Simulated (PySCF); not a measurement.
Structure problem from calculated spectra and properties.

Formula: C4H12BN.

* Rotational structure: rotational constants A, B, C: 5.849, 1.876, 1.573 GHz [PBE0-D3(BJ)/def2-SVP]
* Dipole: 1.36 D [PBE0/def2-SVPD]
* XPS: B1s 194.8, C1s 289.6 (×2), C1s 290.6, C1s 291.5, N1s 404.5 eV [ΔSCF SCAN, pcX-2 on the ionised atom, pcseg-1 elsewhere, spin-free X2C]
* Polarisability: 74.8 au [PBE0/def2-SVPD]
* NMR, other nuclei: isotropic shieldings of nuclei other than C and H, by class: 60 (1 B), 122 (1 N) ppm [GIAO KT2/pcSseg-1]
* UV, strongest line: among the 10 lowest singlet transitions: S2 at 7.40 eV (168 nm, f = 0.204) [TDDFT PBE0/def2-SVPD]
* UV, first state: lowest singlet excitation: 6.57 eV (189 nm, f = 0.014) [TDDFT PBE0/def2-SVPD]
* 13C NMR: chemical shifts (computed TMS as zero) by class: 42.7 (1 C), 21.0 (1 C), 4.3 (2 C) ppm [GIAO KT2/pcSseg-1]

Electronic properties: PySCF, gas phase, density fitting. Levels stand in brackets. The structure is a single PBE0-D3(BJ)/def2-SVP conformer in the gas phase; no vibrational or solvent corrections. NMR classes are plain means over equivalent atoms (diastereotopic ones count apart unless rotation or inversion swaps them), as if these changed places fast.

Question: Propose a structure and show how it fits.

Answer: Numbering: `[CH3:1][CH2:2][NH:3][B:4]([CH3:5])[CH3:6]`. 4 carbons fall into 3 classes; from least to most shielded: sp3 carbon bound to nitrogen [C2] (42.7 ppm), methyl carbon [C1] (21.0 ppm), sp3 carbon bound to boron [C5/C6] (4.3 ppm, 2 C, up to 9.1 ppm apart in this geometry). The other shieldings belong to: 60 ppm, three-coordinate boron [B4]; 122 ppm, boron-bound nitrogen [N3]. The core levels belong to: B1s 194.8 eV, three-coordinate boron [B4]; C1s 289.6 eV, sp3 carbon bound to boron [C5/C6]; C1s 290.6 eV, methyl carbon [C1]; C1s 291.5 eV, sp3 carbon bound to nitrogen [C2]; N1s 404.5 eV, boron-bound nitrogen [N3]. One atom of each topological class was ionised and stands for its class. The hole state at 194.8 eV has ⟨S²⟩ = 0.85 against 0.75, so that value is less sure. The optimised geometry has point group C1 and is an asymmetric top. Structure: `CCNB(C)C`. Computed isomers that give other values at the same levels: `CNBC(C)C` (rotational constant A: 6.722 GHz; this holds for the one conformer computed); `CB(C)N(C)C` (lowest singlet excitation: 6.21 eV (200 nm, f = 0.014)); `[BH3-][NH2+]C1CCC1` (core binding energies: B1s 193.5, C1s 291.0 (×2), C1s 291.0, C1s 292.1, N1s 407.2 eV). The assignments are read from this structure; whether some other isomer fits the data as well wasn't checked.

Shape of the structure used: `[CH3:1][CH2:2][NH:3][B:4]([CH3:5])[CH3:6]`: C1–C2–N3–B4 -116°, C2–N3–B4–C5 179°.

Cost: 7 timed runs behind this (inputs of 18 atoms) needed 23 s to 2.4 min of wall time each (median 62 s), on one thread (processor not recorded). For example: KT2/pcSseg-1 NMR shielding, 23 s; PBE0-D3(BJ)/def2-SVP geometry optimisation (2 runs), 36 to 68 s each; TDDFT PBE0/def2-SVPD (2 runs), 62 s to 2.4 min each. This isn't a like-for-like benchmark.
